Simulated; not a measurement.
The numbers below are computed, except where a source is named.
Ra V, configuration [Hg] 6p4 (the NIST ground configuration). Code: a radial shooting solver on a logarithmic mesh with Libxc functionals. Model: scalar-relativistic Kohn-Sham, SCAN, spin-polarised, spherical densities, finite nucleus; open shells are filled with parallel spins first (spin-orbit coupling, left out, can overturn this in heavy ions); meta-GGA in the generalised Kohn-Sham scheme; Fermi nuclear charge, rms radius 5.7211 fm.

Unscreened Slater integrals over Kohn-Sham orbitals (hartree). They are taken over the spin-up orbitals.

integral      value
F0(6p,6p)   0.46615
F2(6p,6p)   0.25809
F0(6p,6s)   0.50054
G1(6p,6s)   0.32190
F0(6p,5d)   0.56261
F2(6p,5d)   0.19450
G1(6p,5d)  0.063640
G3(6p,5d)  0.059456
F0(6p,5p)   0.57701
F2(6p,5p)   0.16398
G0(6p,5p)  0.029065
G2(6p,5p)  0.040082
F0(6s,6s)   0.54886
F0(6s,5d)   0.64399
G2(6s,5d)   0.11837
F0(6s,5p)   0.66493
G1(6s,5p)  0.057035
F0(5d,5d)   0.90655
F2(5d,5d)   0.48006
F4(5d,5d)   0.32538
F0(5d,5p)   0.98336
F2(5d,5p)   0.51108
G1(5d,5p)   0.63376
G3(5d,5p)   0.39851
F0(5p,5p)    1.0888
F2(5p,5p)   0.58886

Derived for the open shells (J is the average intra-shell exchange parameter used in DFT+U). 6p: J = F2/5 = 0.05162 hartree.

Run time: the calculation behind this took 0.38 s of wall time on one thread (processor not recorded).
